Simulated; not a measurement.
Zero-point energy: PBE against PBE0 for 6 period-4 main-group species (kcal/mol; each level at its own relaxed geometries; where no basis is named, def2-TZVPD; DFT functionals carry a dispersion term only where D3 is named).

```
species                                                                quantity    PBE   PBE0  PBE − PBE0
---------------------------------------------------  --------------------------  -----  -----  ----------
Ge2H5O (charge -1), [OH][GeH2][GeH2-] (C1), singlet  harmonic zero-point energy  25.19  26.36       -1.16
[SiBr3]−, singlet                                    harmonic zero-point energy   1.70   1.80       -0.11
[GeO2Cl]−, singlet                                   harmonic zero-point energy   3.84   4.12       -0.29
[GeO2H]−, singlet                                    harmonic zero-point energy   6.97   7.45       -0.48
[GaHF3]−, singlet                                    harmonic zero-point energy   7.46   7.83       -0.37
[GaH2F2]−, singlet                                   harmonic zero-point energy  10.13  10.55       -0.42
```

Over these rows PBE lies above PBE0 in 0 and below it in 6. Mean signed difference -0.47 kcal/mol (median -0.40), mean absolute 0.47 kcal/mol. Range: -1.16 (Ge2H5O (charge -1), [OH][GeH2][GeH2-] (C1), singlet) to -0.11 ([SiBr3]−, singlet); the mean absolute value is 4.9 % of the mean PBE0 value.

PBE0 is itself an approximate functional, so these are differences between two approximations. How the rows were picked: each rests on the lowest structure that PBE0 found for a species, here main-group singlets alone, and only if it has the bonds drawn (isomer and cluster sets apart). 6 such values of this class stand on points that pass the checks (modes over 15 cm⁻¹, clear bonding, no singlet with degenerate open orbitals and, where defined, T1 under 0.022 for singlets or 0.03 for open shells and <S²> within 0.1 of the pure value); species with a large T1 in CCSD(T) are not taken. For 6 of them PBE reaches like points (same bonds, angles within 12°, torsions within 30°, angle sums at three-coordinate atoms within 8°) that pass too. All of them are shown. In the five species written in square brackets every other atom is bonded to the central Si, Ge or Ga; [GeO2H]− is thus the isomer with a Ge–H bond, not the one with an O–H bond. Differences are taken before rounding.
